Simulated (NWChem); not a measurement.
All runs are NWChem calculations. System: C$_{2}$H$_{6}$O$_{2}$Si, charge 0, spin multiplicity 1, at a geometry optimised with B3LYP/def2-SVP. The structure started from a generated list of species. Level: BLYP/def2-TZVP.

Output (cleaned and shortened):

```
             Northwest Computational Chemistry Package (NWChem) 7.3.0
             --------------------------------------------------------

                                NWChem Input Module
                                -------------------

 Scaling coordinates for geometry "geometry" by  1.889725989
 (inverse scale =  0.529177249)

 Turning off AUTOSYM since
 SYMMETRY directive was detected!

                             Geometry "geometry" -> ""
                             -------------------------

 Output coordinates in angstroms (scale by  1.889725989 to convert to a.u.)

  No.       Tag          Charge          X              Y              Z
 ---- ---------------- ---------- -------------- -------------- --------------
    1 O                    8.0000     0.78038700    -2.37280300     0.00000000
    2 C                    6.0000    -0.36110200    -2.00415700     0.00000000
    3 C                    6.0000    -0.81734500    -0.55826900     0.00000000
    4 O                    8.0000     0.25809500     0.32430500     0.00000000
    5 Si                  14.0000     0.17580600     1.99324900     0.00000000
    6 H                    1.0000    -1.22227700    -2.72930800     0.00000000
    7 H                    1.0000    -1.47900600    -0.43186800     0.88598100
    8 H                    1.0000    -1.47900600    -0.43186800    -0.88598100
    9 H                    1.0000     1.57653200     2.48100800     0.00000000
   10 H                    1.0000    -0.54734400     2.48454900     1.21248500
   11 H                    1.0000    -0.54734400     2.48454900    -1.21248500

 Effective nuclear repulsion energy (a.u.)     220.5691649962

            Nuclear Dipole moment (a.u.)
            ----------------------------
        X                 Y               Z
 ---------------- ---------------- ----------------
     0.0000245664     0.0000151178     0.0000000000

      Symmetry information
      --------------------

 Group name             Cs
 Group number              2
 Group order               2
 No. of unique centers     9

      Symmetry unique atoms

     1    2    3    4    5    6    7    9   10


 Summary of "ao basis" -> "" (spherical)
 ------------------------------------------------------------------------------
       Tag                 Description            Shells   Functions and Types
 ---------------- ------------------------------  ------  ---------------------
 *                         def2-tzvp                  on all atoms
[...]
              MO Center= -1.5D-01,  6.2D-01,  7.8D-15, r^2= 2.6D+00
   Bfn.  Coefficient  Atom+Function         Bfn.  Coefficient  Atom+Function
  ----- ------------  ---------------      ----- ------------  ---------------
   101      0.392654   4 O  pz              104      0.321836   4 O  pz
   107      0.231497   4 O  pz              170     -0.144852   7 H  s
   176      0.144852   8 H  s               188     -0.136717  10 H  s
   194      0.136717  11 H  s               169     -0.124349   7 H  s
   175      0.124349   8 H  s               187     -0.113149  10 H  s

 Vector   24  Occ=2.000000D+00  E=-2.190256D-01  Symmetry=a'
              MO Center=  2.2D-01, -2.1D+00,  8.1D-16, r^2= 2.0D+00
   Bfn.  Coefficient  Atom+Function         Bfn.  Coefficient  Atom+Function
  ----- ------------  ---------------      ----- ------------  ---------------
     7      0.402276   1 O  py               10      0.321663   1 O  py
    67     -0.299898   3 C  s               164      0.261574   6 H  s
    13      0.238542   1 O  py              163      0.176025   6 H  s
    69      0.156302   3 C  py               75      0.147339   3 C  py
    44      0.143509   2 C  py               72      0.129723   3 C  py

 Vector   25  Occ=0.000000D+00  E=-6.916191D-02  Symmetry=a"
              MO Center= -1.6D-01, -2.0D+00, -3.4D-15, r^2= 1.9D+00
   Bfn.  Coefficient  Atom+Function         Bfn.  Coefficient  Atom+Function
  ----- ------------  ---------------      ----- ------------  ---------------
    45      0.453460   2 C  pz               39      0.377062   2 C  pz
    14     -0.368088   1 O  pz               42      0.367552   2 C  pz
     8     -0.328804   1 O  pz               11     -0.252466   1 O  pz
   170     -0.171689   7 H  s               176      0.171689   8 H  s
   169     -0.119741   7 H  s               175      0.119741   8 H  s

 Vector   26  Occ=0.000000D+00  E=-2.826575D-02  Symmetry=a'
              MO Center= -5.5D-02,  1.8D+00,  8.3D-16, r^2= 5.2D+00
   Bfn.  Coefficient  Atom+Function         Bfn.  Coefficient  Atom+Function
  ----- ------------  ---------------      ----- ------------  ---------------
    67      1.660667   3 C  s               143      1.014946   5 Si py
    36     -0.566645   2 C  s               170     -0.565935   7 H  s
   176     -0.565935   8 H  s                98      0.352485   4 O  s
   182     -0.328958   9 H  s                 5      0.310219   1 O  s
   140      0.279181   5 Si py               44     -0.178200   2 C  py

 Vector   27  Occ=0.000000D+00  E= 1.821498D-02  Symmetry=a'
              MO Center= -1.0D+00,  4.8D-01, -1.1D-13, r^2= 7.4D+00
   Bfn.  Coefficient  Atom+Function         Bfn.  Coefficient  Atom+Function
  ----- ------------  ---------------      ----- ------------  ---------------
    67      3.107814   3 C  s               170     -1.407174   7 H  s
   176     -1.407174   8 H  s               182     -0.893539   9 H  s
   142      0.803486   5 Si px              164     -0.795166   6 H  s
    98     -0.620268   4 O  s                44     -0.610867   2 C  py
   129      0.373533   5 Si s                43     -0.304925   2 C  px

 center of mass
 --------------
 x =   0.07684113 y =  -0.08108676 z =   0.00000000

 moments of inertia (a.u.)
 ------------------
        1020.392799540293          -6.043363647911           0.000000000000
          -6.043363647911         123.818416546572           0.000000000000
           0.000000000000           0.000000000000        1111.746981454661

     Multipole analysis of the density
     ---------------------------------

     L   x y z        total         alpha         beta         nuclear
     -   - - -        -----         -----         ----         -------
     0   0 0 0     -0.000000    -24.000000    -24.000000     48.000000

     1   1 0 0     -1.127132     -0.563578     -0.563578      0.000025
     1   0 1 0      0.498242      0.249113      0.249113      0.000015
     1   0 0 1     -0.000000     -0.000000     -0.000000      0.000000

     2   2 0 0    -29.084506    -49.506242    -49.506242     69.927979
     2   1 1 0      4.141746     -4.440912     -4.440912     13.023570
     2   1 0 1      0.000000      0.000000      0.000000      0.000000
     2   0 2 0    -30.471570   -289.848652   -289.848652    549.225735
     2   0 1 1      0.000000      0.000000      0.000000      0.000000
     2   0 0 2    -28.327188    -22.216638    -22.216638     16.106087

 Task  times  cpu:       94.0s     wall:       94.0s

 Total times  cpu:       94.0s     wall:       94.0s
```

Question: Write an NWChem input that would produce this output.

Answer: One answer among several that fit: 
```
start mol
memory heap 200 mb stack 800 mb global 1000 mb
geometry units angstroms nocenter noautoz
  O      0.780387    -2.372803     0.000000
  C     -0.361102    -2.004157     0.000000
  C     -0.817345    -0.558269     0.000000
  O      0.258095     0.324305     0.000000
  Si     0.175806     1.993249     0.000000
  H     -1.222277    -2.729308     0.000000
  H     -1.479006    -0.431868     0.885981
  H     -1.479006    -0.431868    -0.885981
  H      1.576532     2.481008     0.000000
  H     -0.547344     2.484549     1.212485
  H     -0.547344     2.484549    -1.212485
  symmetry group Cs
end
basis spherical
  * library def2-tzvp
end
dft
  xc becke88 lyp
  semidirect memsize 60000000 filesize 0
  iterations 100
end
task dft energy
```
